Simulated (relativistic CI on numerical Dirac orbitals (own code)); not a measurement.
# One change at a time: Cn⁷⁶⁺

Base calculation: Dirac-Coulomb-Breit CI, orbitals from a KLI potential per configuration, a model potential for QED, unscaled Slater integrals.

CI space (outside the closed core [Ar] 3d10): 4s2.4p6, 4s2.4p5.4d, 4s2.4p5.4f, 4s.4p6.4d, 4s.4p6.4f, 4s2.4p5.5s, 4p6.4d2, 4p5.4d3, 4p5.4d2.4f, 4p5.4d2.5s, 4p6.4f2, 4p5.4d.4f2, 4p5.4f3, 4p5.4f2.5s. Double excitations out of closed p, d and f shells are left out; levels of such configurations are missing from the list, as are those of other unlisted configurations, and high levels can miss mixing partners.

The lowest level and the first level of each name with at least 55 % of one term (blank where a level has no safe partner in the second run):

| Level | Base (eV) | Shift (eV) |
| --- | --- | --- |
| 4s2.4p6 1S_0 | 0.00 | 0.00 |
| 4s2.4p5.4d 3P°_0 | 291.56 | +1.97 |
| 4s2.4p5.4d 3P°_1 | 303.00 | +1.96 |
| 4s2.4p5.4d 3F°_4 | 463.56 | +1.68 |
| 4s2.4p5.4d 3D°_3 | 477.59 | +1.68 |
| 4s2.4p5.4d 1P°_1 | 509.54 | +1.68 |
| 4s2.4p5.4f 3D_1 | 812.06 | +2.13 |
| 4s2.4p5.4f 3G_5 | 870.20 | +1.96 |
| 4s2.4p5.4f 3F_4 | 882.52 | +1.96 |
| 4s2.4p5.4f 1D_2 | 882.91 | +1.97 |
| 4s2.4p5.4d 3F°_2 | 1230.99 | +2.23 |
| 4s.4p6.4d 3D_1 | 1474.56 | +8.13 |
| 4s.4p6.4d 3D_2 | 1481.39 | +8.13 |
| 4s.4p6.4d 3D_3 | 1637.46 | +7.78 |
| 4s.4p6.4d 1D_2 | 1652.30 | +7.83 |
| 4s2.4p5.4f 3G_3 | 1749.57 | +2.39 |
| 4s2.4p5.5s 3P°_2 | 1934.51 | -1.86 |
| 4s2.4p5.5s 1P°_1 | 1938.77 | -1.86 |
| 4s.4p6.4f 3F°_2 | 1992.38 | +8.29 |
| 4s.4p6.4f 3F°_3 | 1996.14 | +8.29 |
| 4s.4p6.4f 3F°_4 | 2044.94 | +8.13 |
| 4s.4p6.4f 1F°_3 | 2052.36 | +8.13 |

At this charge energies of transitions that change n are usually good to better than 1 %, and those within a shell (Δn = 0) to a few per cent.

Q: One thing was changed in a second run, which moved the levels as shown. Which?
A. configuration mixing switched off
B. QED terms removed
C. Breit term removed

A: B. QED terms removed. QED shifts follow the density of s (and p1/2) electrons at the nucleus, so configurations move by their count of such electrons; where none moves, the smaller shifts of p3/2 electrons and of j = l + 1/2 against j = l − 1/2 set the pattern.

LS names give the leading component of a level, which can be under half, so a name can repeat, a term be missing and a line seem to break the LS rules.

Cost: of two timed runs behind this, the shorter needed 1.8 s of wall time and the longer 2.6 s, on one thread of AMD EPYC 7R43 (Zen 3). The hosts were shared with other jobs.
